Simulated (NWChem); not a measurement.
|  | SMILES | formula | geometry optimised at |
|---|---|---|---|
| A | [Cl][La]([Cl])[Cl] | LaCl3 | PBE0/def2-SVP |
| B | [SnH2]([NH2])[F] | SnNH4F | PBE0/def2-SVP |
| C | [F][Sc]([CH3])[F] | CH3F2Sc | PBE0/def2-SVP |
| D | [Cl][Y]([Cl])[Cl] | YCl3 | PBE0/def2-SVP |

Q: Rank by vertical ionisation energy (ΔSCF), lowest first, as NWChem gives it at CAM-B3LYP/def2-SVP; def2 core potentials past Kr. Flexible species stand in one conformer each, which need not be the lowest.

A: C (9.79 eV), B (10.08 eV), A (11.04 eV), D (11.34 eV)
